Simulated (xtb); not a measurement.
H$_{7}$Si$_{3}$ (SMILES [SiH3][SiH][SiH3]), doublet, geometry from GFN2-xTB; GFN2-xTB in xtb.

Starting point, a job that works:

The xtb input:
```
$ xtb mol.xyz --gfn 2 --chrg 0 --uhf 1 --json

# file mol.xyz
10

Si     2.02088952     0.17751266     0.33678020
Si     0.00895163    -0.01380931    -0.74836045
Si    -2.03137921    -0.12663037     0.29392064
H      2.59470803    -1.03942363     0.93106056
H      1.85735176     1.12183980     1.44808210
H      3.06554075     0.71511658    -0.54263960
H      0.09330738    -0.98023316    -1.86598983
H     -2.42951048    -1.41651635     0.87792099
H     -3.12583804     0.25042265    -0.60812385
H     -2.03402651     0.82977240     1.40692423
```

It converges to -8.68315 Eh.

Edit:
```diff
-H      1.85735176     1.12183980     1.44808210
+Hh     1.85735176    1.12183980    1.44808210
```

Problem. What happens when this is run?

Solution. The element symbol of atom 5 was typed as Hh. The program stops before any SCF cycle: `-1- Error: Cannot map symbol to atomic number`.

Edit:
```diff
 # file mol.xyz
-10
+11
```

Problem. Predict the outcome of the edited job.

Solution. The first line of the XYZ file counts one atom too many. The program stops before any SCF cycle: `-1- Error: Atom number missmatch in xyz file`.

Edit:
```diff
-H      3.06554075     0.71511658    -0.54263960
+H     2.49098257    0.41943442   -0.05895871
```

Problem. What happens when this is run?

Solution. Atom 6 was placed far too close to atom 1. The run ends without an error, but with the wrong result: -5.00461 Eh against -8.68315 Eh for the correct input (3.68 Eh). Signs: gap 2.21 eV in place of 2.12 eV; gradient norm 18.452 Eh/bohr in place of 0.000 Eh/bohr.

Edit:
```diff
-$ xtb mol.xyz --gfn 2 --chrg 0 --uhf 1 --json
+$ xtb mol.xyz --gfn 2 --chrg 0 --uhf 1 --alpb dsmo --json
```

Problem. What happens when this is run?

Solution. The solvent name is misspelt. The program stops before any SCF cycle: `-1- solv_model_loadInternalParam: solvent: 'dsmo' is not parametrized`.
